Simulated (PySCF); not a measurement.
PySCF input file for Ga(NMe2)2 (C₄H₁₂GaN₂), SMILES [N]([Ga+][N](C)C)(C)C, charge +1, TDA-PBE0/def2-SVPD. Coordinates come from a PBE-D3(BJ)/def2-SVP optimisation. The spin state was assumed, not searched. The isomer is the one that the SMILES or the coordinates give; other isomers of the formula were not compared. Other conformers were not sampled.

```python
import numpy as np
from pyscf import gto, scf, dft, tdscf

mol = gto.M(
    atom='''
    Ga    0.00000000    0.00000000   -0.00000000
    N     0.00000000   -0.00000000    1.76831344
    C    -0.87762432    0.87762432    2.55171871
    C     0.87762432   -0.87762432    2.55171871
    H    -1.54641031    0.27081641    3.19908613
    H    -0.27081641    1.54641031    3.19908612
    H    -1.51015293    1.51015292    1.89902249
    H     1.54641031   -0.27081641    3.19908612
    H     0.27081641   -1.54641031    3.19908612
    H     1.51015293   -1.51015292    1.89902249
    N    -0.00000000    0.00000000   -1.76831344
    C    -0.87762431   -0.87762432   -2.55171871
    C     0.87762431    0.87762431   -2.55171871
    H    -1.54641031   -0.27081642   -3.19908612
    H    -0.27081640   -1.54641032   -3.19908613
    H    -1.51015292   -1.51015293   -1.89902249
    H     1.54641031    0.27081642   -3.19908612
    H     0.27081641    1.54641032   -3.19908612
    H     1.51015293    1.51015293   -1.89902249
    ''',
    basis='def2-SVPD',
    charge=1,
    spin=0,
    symmetry=True,
    max_memory=1600,
    verbose=4,
)
mf = dft.RKS(mol, xc='pbe0').density_fit(auxbasis='def2-universal-jkfit')
mf.grids.level = 3
mf.conv_tol = 1e-9
mf.max_cycle = 100
mf.kernel()
mf.grids = dft.Grids(mol).set(level=1).build(with_non0tab=True)  # coarser grid for the response kernel
td = tdscf.TDA(mf)
td.singlet = True
td.nstates = 6
td.conv_tol = 1e-4
td.kernel(x0=td.get_init_guess(mf, 11))
td.analyze()
tt = tdscf.TDA(mf)
tt.singlet = False
tt.nstates = 2
tt.conv_tol = 1e-4
tt.kernel(x0=tt.get_init_guess(mf, 7))
tt.analyze(verbose=3)
```

It prints:

```
PySCF version 2.14.0

[INPUT] verbose = 4
[INPUT] num. atoms = 19
[INPUT] num. electrons = 80
[INPUT] charge = 1
[INPUT] spin (= nelec alpha-beta = 2S) = 0
[INPUT] symmetry True subgroup None
[INPUT] Mole.unit = angstrom
[INPUT] Symbol           X                Y                Z      unit          X                Y                Z       unit  Magmom
[INPUT]  1 Ga     0.000000000000   0.000000000000   0.000000000000 AA    0.000000000000   0.000000000000   0.000000000000 Bohr   0.0
[INPUT]  2 N      0.000000000000   0.000000000000   1.768313440000 AA    0.000000000000   0.000000000000   3.341628103988 Bohr   0.0
[INPUT]  3 C     -0.877624320000   0.877624320000   2.551718710000 AA   -1.658469605058   1.658469605058   4.822049508828 Bohr   0.0
[INPUT]  4 C      0.877624320000  -0.877624320000   2.551718710000 AA    1.658469605058  -1.658469605058   4.822049508828 Bohr   0.0
[INPUT]  5 H     -1.546410310000   0.270816410000   3.199086130000 AA   -2.922291962104   0.511768844938   6.045396634595 Bohr   0.0
[INPUT]  6 H     -0.270816410000   1.546410310000   3.199086120000 AA   -0.511768844938   2.922291962104   6.045396615697 Bohr   0.0
[INPUT]  7 H     -1.510152930000   1.510152920000   1.899022490000 AA   -2.853775443909   2.853775425012   3.588632410490 Bohr   0.0
[INPUT]  8 H      1.546410310000  -0.270816410000   3.199086120000 AA    2.922291962104  -0.511768844938   6.045396615697 Bohr   0.0
[INPUT]  9 H      0.270816410000  -1.546410310000   3.199086120000 AA    0.511768844938  -2.922291962104   6.045396615697 Bohr   0.0
[INPUT] 10 H      1.510152930000  -1.510152920000   1.899022490000 AA    2.853775443909  -2.853775425012   3.588632410490 Bohr   0.0
[INPUT] 11 N      0.000000000000   0.000000000000  -1.768313440000 AA    0.000000000000   0.000000000000  -3.341628103988 Bohr   0.0
[INPUT] 12 C     -0.877624310000  -0.877624320000  -2.551718710000 AA   -1.658469586160  -1.658469605058  -4.822049508828 Bohr   0.0
[INPUT] 13 C      0.877624310000   0.877624310000  -2.551718710000 AA    1.658469586160   1.658469586160  -4.822049508828 Bohr   0.0
[INPUT] 14 H     -1.546410310000  -0.270816420000  -3.199086120000 AA   -2.922291962104  -0.511768863835  -6.045396615697 Bohr   0.0
[INPUT] 15 H     -0.270816400000  -1.546410320000  -3.199086130000 AA   -0.511768826041  -2.922291981001  -6.045396634595 Bohr   0.0
[INPUT] 16 H     -1.510152920000  -1.510152930000  -1.899022490000 AA   -2.853775425012  -2.853775443909  -3.588632410490 Bohr   0.0
[INPUT] 17 H      1.546410310000   0.270816420000  -3.199086120000 AA    2.922291962104   0.511768863835  -6.045396615697 Bohr   0.0
[INPUT] 18 H      0.270816410000   1.546410320000  -3.199086120000 AA    0.511768844938   2.922291981001  -6.045396615697 Bohr   0.0
[INPUT] 19 H      1.510152930000   1.510152930000  -1.899022490000 AA    2.853775443909   2.853775443909  -3.588632410490 Bohr   0.0

nuclear repulsion = 545.760898710106
point group symmetry = D2d, use subgroup D2
symmetry origin: [ 4.66599050e-10 -1.39979714e-09  1.09651657e-17]
symmetry axis x: [ 1.00000000e+00 -8.44029441e-10  2.46203632e-10]
symmetry axis y: [ 8.44029442e-10  1.00000000e+00 -6.61603188e-10]
symmetry axis z: [-2.46203631e-10  6.61603188e-10  1.00000000e+00]
num. orbitals of irrep A = 70
num. orbitals of irrep B1 = 64
num. orbitals of irrep B2 = 60
num. orbitals of irrep B3 = 60
number of shells = 110
number of NR pGTOs = 380
number of NR cGTOs = 254
basis = def2-SVPD
ecp = {}


[settings echo left out]
init E= -2192.8010713666
HOMO (B2) = -0.26694129979225  LUMO (A) = -0.108554734217791  gap/eV = 4.30992
cycle= 1 E= -2192.66257058275  delta_E= 0.139  |g|= 0.675  |ddm|= 7.07
HOMO (B2) = -0.410353800834444  LUMO (A) = -0.2641175995676  gap/eV = 3.97929
cycle= 2 E= -2192.54467183381  delta_E= 0.118  |g|= 1.08  |ddm|= 4.17
HOMO (B2) = -0.43469471032166  LUMO (A) = -0.24584529629299  gap/eV = 5.13885
cycle= 3 E= -2192.74092943067  delta_E= -0.196  |g|= 0.145  |ddm|= 2.64
HOMO (B2) = -0.419108885513105  LUMO (A) = -0.231806791914391  gap/eV = 5.09675
cycle= 4 E= -2192.74516986329  delta_E= -0.00424  |g|= 0.0424  |ddm|= 0.301
HOMO (B2) = -0.421490153057262  LUMO (A) = -0.232082059790974  gap/eV = 5.15406
cycle= 5 E= -2192.74552487014  delta_E= -0.000355  |g|= 0.00401  |ddm|= 0.0573
HOMO (B2) = -0.421793527503682  LUMO (A) = -0.232366056301641  gap/eV = 5.15458
cycle= 6 E= -2192.7455290775  delta_E= -4.21e-06  |g|= 0.00102  |ddm|= 0.011
HOMO (B2) = -0.421749956137792  LUMO (A) = -0.232350184226428  gap/eV = 5.15383
cycle= 7 E= -2192.74552930011  delta_E= -2.23e-07  |g|= 0.000398  |ddm|= 0.00171
HOMO (B2) = -0.421762836688505  LUMO (A) = -0.232349633346598  gap/eV = 5.15420
cycle= 8 E= -2192.74552934081  delta_E= -4.07e-08  |g|= 4.37e-05  |ddm|= 0.000518
HOMO (B2) = -0.4217671117196  LUMO (A) = -0.23235585023617  gap/eV = 5.15414
cycle= 9 E= -2192.74552934131  delta_E= -5.01e-10  |g|= 1.44e-05  |ddm|= 0.000167
HOMO (B2) = -0.421765960742478  LUMO (A) = -0.232352478004372  gap/eV = 5.15420
Extra cycle  E= -2192.7455293413  delta_E= 7.73e-12  |g|= 1.8e-05  |ddm|= 8.56e-05
converged SCF energy = -2192.7455293413
tot grids = 68040


******** <class 'pyscf.tdscf.rks.TDA'> for <class 'pyscf.df.df_jk.DFSymAdaptedRKS'> ********
nstates = 6 singlet
deg_eia_thresh = 1.000e-03
wfnsym = None
conv_tol = 0.0001
eigh lindep = 1e-12
eigh level_shift = 0
eigh max_cycle = 100


Excitation energies (eV)
[3.74027146 3.74027146 4.68390272 4.72305896 5.34049013 5.47061891]

** Singlet excitation energies and oscillator strengths **
Excited State   1:   B2      3.74027 eV    331.48 nm  f=0.0156
      39 -> 41       -0.70457
Excited State   2:   B3      3.74027 eV    331.48 nm  f=0.0156
      40 -> 41       -0.70457
Excited State   3:   B1      4.68390 eV    264.70 nm  f=0.0000
      39 -> 43       -0.49861
      40 -> 42        0.49861
Excited State   4:    A      4.72306 eV    262.51 nm  f=0.0000
      39 -> 42       -0.49887
      40 -> 43        0.49887
Excited State   5:   B1      5.34049 eV    232.16 nm  f=0.2463
      38 -> 41       -0.26734
      39 -> 43        0.45647
      40 -> 42        0.45647
Excited State   6:    A      5.47062 eV    226.64 nm  f=0.0000
      35 -> 41       -0.11843
      39 -> 42       -0.48471
      40 -> 43       -0.48471

** Transition electric dipole moments (AU) **
state          X           Y           Z        Dip. S.      Osc.
  1        -0.0000      0.4120      0.0000      0.1697      0.0156
  2         0.4120     -0.0000     -0.0000      0.1697      0.0156
  3         0.0000     -0.0000      0.0000      0.0000      0.0000
  4         0.0000      0.0000      0.0000      0.0000      0.0000
  5        -0.0000      0.0000      1.3720      1.8825      0.2463
  6        -0.0000     -0.0000      0.0000      0.0000      0.0000

** Transition velocity dipole moments (imaginary part, AU) **
state          X           Y           Z        Dip. S.      Osc.
  1         0.0000      0.0179      0.0000      0.0003      0.0016
  2         0.0179      0.0000     -0.0000      0.0003      0.0016
  3         0.0000     -0.0000      0.0000      0.0000      0.0000
  4         0.0000      0.0000      0.0000      0.0000      0.0000
  5        -0.0000      0.0000      0.1511      0.0228      0.0776
  6        -0.0000      0.0000     -0.0000      0.0000      0.0000

** Transition magnetic dipole moments (imaginary part, AU) **
state          X           Y           Z
  1         0.0000     -0.2238      0.0000
  2         0.2238     -0.0000      0.0000
  3        -0.0000     -0.0000      0.6646
  4        -0.0000     -0.0000     -0.0000
  5        -0.0000      0.0000      0.0000
  6        -0.0000     -0.0000      0.0000


******** <class 'pyscf.tdscf.rks.TDA'> for <class 'pyscf.df.df_jk.DFSymAdaptedRKS'> ********
nstates = 2 triplet
deg_eia_thresh = 1.000e-03
wfnsym = None
conv_tol = 0.0001
eigh lindep = 1e-12
eigh level_shift = 0
eigh max_cycle = 100


Excitation energies (eV)
[3.16111972 3.16111973]

** Triplet excitation energies and oscillator strengths **
Excited State   1:   B2      3.16112 eV    392.22 nm  f=0.0000
Excited State   2:   B3      3.16112 eV    392.22 nm  f=0.0000
```

The calculation finished and met its thresholds.

Cost: very roughly 9 core-minutes.
